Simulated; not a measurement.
Reactions of `C[SiH2]BO[SiH3]`.

Program: an electronic-structure code. Geometries: PBE0-D4/def2-TZVP. ΔE: electronic, gas phase. CCSD(T)/CBS adds triple-zeta CCSD(T) − MP2 to the extrapolated MP2 energy (def2 sets, frozen cores). This one scheme is used for every species. DFT in def2-TZVPP. B3LYP here is the variant with VWN-RPA as its local correlation; programs differ in this. Elements past krypton have def2 core potentials. For Te outer-core shells are correlated without core-valence functions, which leaves a few kJ/mol of doubt a bond. Scalar relativity is left out up to krypton. Each species was taken in one conformer, which may not be the lowest.

```tsv
reaction	CCSD(T)/CBS(def2) (kJ/mol)
`C[SiH2]BO[SiH3]` + `NC(O)(F)F` → `NBO[SiH3]` + `C[SiH2]C(O)(F)F`	?
`C[SiH2]BO[SiH3]` + `[NH2][AlH2]` → `C[SiH2][NH][AlH2]` + `BO[SiH3]`	-85
`C[SiH2]BO[SiH3]` + `OB(O)[TeH]` → `C[SiH2][Te]B(O)O` + `BO[SiH3]`	?
`C[SiH2]BO[SiH3]` + `[CH3][Zn][F]` → `CB[SiH2]C` + `[F][Zn][O][SiH3]`	74
`C[SiH2]BO[SiH3]` + `B[Si](C)(N)O` → `BB[SiH2]C` + `C[Si](N)(O)O[SiH3]`	?
`C[SiH2]BO[SiH3]` + `CSP` → `CSBO[SiH3]` + `C[SiH2]P`	-123
`C[SiH2]BO[SiH3]` + HCl → `C[SiH2]BCl` + silanol	34
`C[SiH2]BO[SiH3]` + `CO[SiH](O)O` → `B[SiH2]C` + `CO[Si](O)(O)O[SiH3]`	-2
`C[SiH2]BO[SiH3]` + `BOCF` → `FCOBO[SiH3]` + `B[SiH2]C`	-3
`C[SiH2]BO[SiH3]` + `FC[SiH2]F` → `FBO[SiH3]` + `C[SiH2]C[SiH2]F`	-315
```

Task: Fill in the missing values. (An estimate is asked.)

Result: Computed: `C[SiH2]BO[SiH3]` + `NC(O)(F)F` → `NBO[SiH3]` + `C[SiH2]C(O)(F)F`: -154.9 kJ/mol; `C[SiH2]BO[SiH3]` + `OB(O)[TeH]` → `C[SiH2][Te]B(O)O` + `BO[SiH3]`: -101.0 kJ/mol; `C[SiH2]BO[SiH3]` + `B[Si](C)(N)O` → `BB[SiH2]C` + `C[Si](N)(O)O[SiH3]`: -49.2 kJ/mol.

Largest T1 diagnostic: 0.017, for `[F][Zn][O][SiH3]`.

Wall times of runs on species here (2 to 15 atoms): PBE0-D4/def2-TZVPP single point (29 runs), 0.2 to 9 s each on 2 to 4 threads, plus one NVIDIA H100 GPU for 3 of the runs; PBE0-D4/def2-TZVP vibrational analysis (21 runs), 1.5 s to 3.5 min each on 2 to 4 threads. They ran on various AMD EPYC, Arm Neoverse and Intel Xeon processors (where recorded). Some hosts and some GPUs were shared, and the program was a development build.
